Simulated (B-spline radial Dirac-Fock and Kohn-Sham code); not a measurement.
Level of theory: configuration-average Dirac-Fock orbitals; a B-spline atomic structure program.

Q: This computed X-ray form factor belongs to an atom or ion in its tabulated ground configuration. Which?

| sin θ/λ (Å⁻¹) | f₀ |
| --- | --- |
| 0.25 | 37.791 |
| 0.35 | 34.485 |
| 0.4 | 32.719 |
| 0.45 | 30.951 |
| 1 | 17.954 |
| 1.1 | 16.738 |
| 1.8 | 10.229 |
| 2.5 | 6.491 |
| 6 | 2.238 |

A: Cs¹³⁺, with 42 electrons in [Kr] 4d6. f₀ tends to the number of electrons as s goes to zero, which the first rows give only roughly, and the rate of fall reflects the nuclear charge, 55.

Q: This computed X-ray form factor belongs to an atom or ion in its tabulated ground configuration. Which?

```
sin θ/λ (Å⁻¹)      f₀
         0.08  72.532
         0.12  71.956
          0.2  70.173
         0.24  68.998
          0.5  58.449
         0.59  54.348
         0.71  49.086
         0.85  43.571
         1.45  27.773
```

A: Cf²⁵⁺, with 73 electrons in [Xe] 4f14 5d5. f₀ tends to the number of electrons as s goes to zero, which the first rows give only roughly, and the rate of fall reflects the nuclear charge, 98.

Q: This computed X-ray form factor belongs to an atom or ion in its tabulated ground configuration. Which?

| sin θ/λ (Å⁻¹) | f₀ |
| --- | --- |
| 0.1 | 85.993 |
| 0.15 | 83.650 |
| 0.2 | 80.647 |
| 0.25 | 77.201 |
| 0.35 | 69.794 |
| 0.5 | 59.444 |
| 1.6 | 25.326 |
| 1.8 | 22.212 |
| 2.5 | 15.446 |

A: Cf¹⁰⁺, with 88 electrons in [Xe] 4f14 5d10 5f6 6s2 6p2. f₀ tends to the number of electrons as s goes to zero, which the first rows give only roughly, and the rate of fall reflects the nuclear charge, 98.
